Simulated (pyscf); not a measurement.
SbH₃ + H₃C–Zn–CH₃ → H₃C–SbH₂ + H₃C–ZnH (four-centre exchange; singlet surface; H–Sb, C–Zn broken, C–Sb, H–Zn formed). Structures and frequencies: ωB97X-D3(BJ)/def2-SVP in PySCF. Rate constants from transition-state theory, ωB97M-D3(BJ)/def2-TZVP energies (ideal gas, 1 atm, RRHO with modes under 100 cm⁻¹ raised to 100, one conformer, R ln 2 for chiral ones without a mode under 150 cm⁻¹; no tunnelling), k in cm³ molecule⁻¹ s⁻¹.

```
T (K)  1000/T  log10 k
-----  ------  -------
298     3.354   -41.15
600     1.667   -26.86
900     1.111        ?
1200    0.833   -19.37
```

### Question
Fit an Arrhenius line to the three values, give the activation energy, and predict k at 900 K.

### Answer
Least squares gives log10 k = -12.31 − 8.62 × 1000/T, so Ea = 8.62 × ln 10 × 1.987 = 39.4 kcal/mol, against an electronic barrier of 36.6. At 900 K the line gives -21.89; the computed value is -21.94 (ΔG‡ = 67.1 kcal/mol), close to the line. On the reactant side the descent ends in a complex (not fully relaxed), 4.1 kcal/mol under the separated species and 33.8 kcal/mol under the saddle at ωB97X-D3(BJ)/def2-TZVP. On the product side the descent ends in a complex (not fully relaxed), 5.1 kcal/mol under the separated species and 32.9 kcal/mol under the saddle at ωB97X-D3(BJ)/def2-TZVP. At the saddle there is also a short Sb–Zn contact that neither side keeps. At ωB97X-D3(BJ)/def2-TZVP the barrier from the zero used here is 29.8 kcal/mol. One saddle was located; it need not be the lowest between these sides. Elements up to Kr have no core potential and no relativistic terms here. Elements past Kr carry the def2 core potentials, without spin-orbit coupling.
